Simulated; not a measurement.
Isoelectronic series with 11 electrons, all held in the configuration [Ne] 3s1, which need not be the ground one along the series. Calculated with a radial shooting solver on a logarithmic mesh with Libxc functionals: Dirac Kohn-Sham, BLYP, spin-unpolarised, spherical densities, finite nucleus; Fermi nuclear charge, rms radius of each element as measured or else 0.836 A^(1/3) + 0.57 fm. Total energies (hartree) and orbital eigenvalues (eV):

| ion | E (hartree) | 3s1/2 | 2p3/2 | 2p1/2 | 2s1/2 |
|---|---|---|---|---|---|
| No91+ | -23856.1204 | -15792.20 | -31272.68 | -37952.95 | -38677.53 |
| Bh96+ | -26884.8164 | -17934.57 | -34766.10 | -43400.66 | -44160.00 |
| Cn101+ | -30246.7461 | -20322.37 | -38461.47 | -49608.92 | -50365.69 |
| Ts106+ | -34006.9767 | -23000.58 | -42362.08 | -56775.35 | -57451.82 |

Time and hardware: 4 timed runs behind this needed 0.06 s of wall time each, on one thread (processor not recorded).
